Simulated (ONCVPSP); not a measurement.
**Building the ONCV potential for lanthanum (PBEsol, scalar-relativistic).**

ONCVPSP 4.0.1 input, shortened (lines: element, Z, core and valence counts, functional; n l f; lmax; l rc ep ncon nbas qcut; lloc lpopt rc5 dvloc0; l nproj debl; icmod fcfact rcfact), PBEsol, scalar-relativistic:

```
  La 57.00    9    4  -116133      upf
    1    0    2.00
    2    0    2.00
    2    1    6.00
    3    0    2.00
    3    1    6.00
    3    2   10.00
    4    0    2.00
    4    1    6.00
    4    2   10.00
    5    0    2.00
    5    1    6.00
    5    2    1.00
    6    0    2.00
    3
    0    2.35    0.00    4    8    6.00
    1    1.85    0.00    4    7    4.00
    2    3.25    0.00    3    7    4.20
    3    3.40    0.04    4    7    3.40
    4    5    1.25    3.00
    0    2    2.60
    1    2    3.70
    2    2    3.60
    3    2    3.70
    0    0.00    0.00
```

Does the generator finish with these settings?

No. ONCVPSP 4.0.1 stopped with "oncvpsp: lschvkbb ERROR 1 0 100": the bound-state solver with the separable projectors failed.

The ONCVPSP run behind this lasted 1.6 s of wall time on one thread (processor not recorded).
